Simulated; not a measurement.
Correlation energies from several functionals, in hartree. Species: Yb [Xe] 4f14 6s2; Zn [Ar] 3d10 4s2; Mc [Rn] 5f14 6d10 7s2 7p3; W46+ [Ar] 3d10; Cd [Kr] 4d10 5s2. Method: non-relativistic Kohn-Sham, exchange-only PBE, spin-polarised, spherical densities, point nucleus; computed with a radial shooting solver on a logarithmic mesh with Libxc functionals. Every spin shell is full or empty, so the densities are truly spherical. Functionals are evaluated on that one density, not self-consistently.

[
 {"functional": "PW92", "Yb": "-7.1069", "Zn": "-2.6508", "Mc": "-12.514", "W46+": "-3.6071", "Cd": "-4.5483"},
 {"functional": "VWN5", "Yb": "-7.1365", "Zn": "-2.6631", "Mc": "-12.562", "W46+": "-3.6188", "Cd": "-4.5681"},
 {"functional": "PZ", "Yb": "-7.1106", "Zn": "-2.6467", "Mc": "-12.532", "W46+": "-3.6202", "Cd": "-4.5465"},
 {"functional": "Chachiyo", "Yb": "-7.0250", "Zn": "-2.6098", "Mc": "-12.392", "W46+": "-3.5860", "Cd": "-4.4872"},
 {"functional": "PW91", "Yb": "-4.4320", "Zn": "-1.5190", "Mc": "-8.1330", "W46+": "-1.8878", "Cd": "-2.7345"},
 {"functional": "OP (B88)", "Yb": "-3.6453", "Zn": "-1.3738", "Mc": "-6.3034", "W46+": "-1.5793", "Cd": "-2.3482"},
 {"functional": "r2SCAN", "Yb": "-4.2137", "Zn": "-1.4325", "Mc": "-7.6682", "W46+": "-1.6495", "Cd": "-2.5530"},
 {"functional": "B95", "Yb": "-5.1126", "Zn": "-1.6738", "Mc": "-9.5368", "W46+": "-2.3802", "Cd": "-3.0749"}
]

Timing: 5 timed runs behind this took 0.19 to 0.53 s of wall time each (median 0.31 s), on one thread (processor not recorded).
